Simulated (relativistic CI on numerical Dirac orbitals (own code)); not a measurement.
## One change at a time: Ts82+

Base calculation: Dirac-Coulomb-Breit CI, KLI orbitals optimised for each configuration, a model potential for QED, unscaled Slater integrals.

Configurations in the expansion (outside the closed core [Ar] 3d10): 4s²4p⁵, 4s²4p⁴4d, 4s4p⁶, 4s²4p⁴4f, 4s4p⁵4d, 4s4p⁵4f, 4s²4p³4d4f, 4s4p⁴4d², 4p⁶4d, 4s²4p⁴5s, 4p⁵4d², 4p⁴4d³, 4p⁴4d²4f, 4p⁴4d²5s. Double excitations out of closed p, d and f shells are left out; levels of such configurations are missing from the list, as are those of other unlisted configurations, and high levels can miss mixing partners.

The lowest level and the first level of each name with at least 55 % of one term (blank where a level has no safe partner in the second run):

```
           Level  Base (eV)  Shift (eV)
   4s²4p⁵ ²P°3/2       0.00        0.00
  4s²4p⁴4d ⁴F9/2     521.13       -0.46
  4s²4p⁴4d ²P1/2     530.84       -0.46
  4s²4p⁴4d ²D5/2     546.63       -0.46
 4s²4p⁴4f ⁴D°1/2     895.43       -0.95
4s²4p⁴4f ⁴G°11/2     959.69       -0.96
 4s²4p⁴4f ²F°7/2     970.06       -0.98
   4s²4p⁵ ²P°1/2    1226.40       -0.03
```

At this charge energies of transitions that change n are usually good to better than 1 %, and those within a shell (Δn = 0) to a few per cent.

Question: One thing was changed in a second run, which moved the levels as shown. Which?
A. Breit term removed
B. configuration mixing switched off
C. non-relativistic limit
D. one mean potential for all configurations
E. P86 correlation estimate
F. QED terms removed

Answer: D. One mean potential for all configurations. One potential for all configurations removes the relaxation of the orbitals, which moves whole configurations and changes the integrals a little.

LS names give the leading component of a level, which can be under half, so a name can repeat, a term be missing and a line seem to break the LS rules.

Timing: of two timed runs behind this, the shorter took 0.92 s of wall time and the longer 1.1 s, on one thread of Intel Xeon 6975P-C (Granite Rapids). The hosts were shared with other jobs.
